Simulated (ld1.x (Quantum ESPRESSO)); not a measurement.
**plutonium (Pu), TM: configuration errors across variants**

```
Element                 : Pu
Generator               : ld1.x (Quantum ESPRESSO) 7.5
Type                    : norm-conserving Troullier–Martins (Kleinman–Bylander form)
Functional              : PBE
Relativity              : scalar-relativistic
Frozen core             : [Xe] 4f14 5d10 6s2
Valence charge          : 14
Reference configuration : 5f6 6p6 6d0 7s0 7p0 (charge +2)
Partial waves           : 7s (bound, empty): rc 2.90 bohr; 6p (bound): rc 1.70 bohr; 6d (bound, empty): rc 3.75 bohr; 5f (bound): rc 1.05 bohr
Local potential         : all-electron potential smoothed inside 2.05 bohr (lloc = -2)
Core correction         : none
```

All-electron excitation energies from the reference (eV): (1) 5f6 6p6 6d0 7s2 7p0 -18.047; (2) 5f6 6p6 6d0 7s1 7p0 -11.720; (3) 5f5 6p6 6d0 7s0 7p0 21.663; (4) 5f5 6p6 6d1 7s1 7p0 -9.296; (5) 5f7 6p6 6d0 7s0 7p0 -9.635; (6) 5f6 6p6 6d0 7s0 7p1 -7.816; (7) 5f6 6p6 6d1 7s1 7p0 -15.487.

1 further variants failed, have other tests or too few solved ones, and are left out.

A true bound ghost makes a file unfit for plane-wave use even where its test errors are small: the radial tests pick states by their node count and pass the ghost by.

Errors AE − PS in meV (a dash: test not solved or not reliable):

| change | (1) | (2) | (3) | (4) | (5) | (6) | (7) | bound ghosts |
| --- | --- | --- | --- | --- | --- | --- | --- | --- |
| base | +22 | +11 | -63 | -144 | -71 | -6.1 | +25 | s |
| wave 5f (bound): rc 1.05 bohr becomes 5f (bound): rc 0.86 bohr | +22 | +11 | -56 | -139 | – | -6.4 | +25 | s |
| wave 5f (bound): rc 1.05 bohr becomes 5f (bound): rc 0.98 bohr | +22 | +11 | -61 | -143 | -73 | -6.2 | +25 | s |
| wave 5f (bound): rc 1.05 bohr becomes 5f (bound): rc 1.12 bohr | +22 | +11 | -64 | -144 | -70 | -6.1 | +25 | s |
| wave 5f (bound): rc 1.05 bohr becomes 5f (bound): rc 1.26 bohr | +22 | +11 | -64 | -143 | -69 | -6.0 | +25 | s |
| wave 5f (bound): rc 1.05 bohr becomes 5f (bound): rc 1.40 bohr | +22 | +11 | -62 | -140 | -68 | -6.0 | +25 | s |

Task: Give the same row for: wave 5f (bound): rc 1.05 bohr becomes 5f (bound): rc 1.52 bohr.

Result: +22, +11, -59, -135, -67, -5.9, +25; bound ghosts: s.

Cost: 7 timed runs behind this needed 2.2 to 2.3 s of wall time each (median 2.2 s), on one thread (processor not recorded).
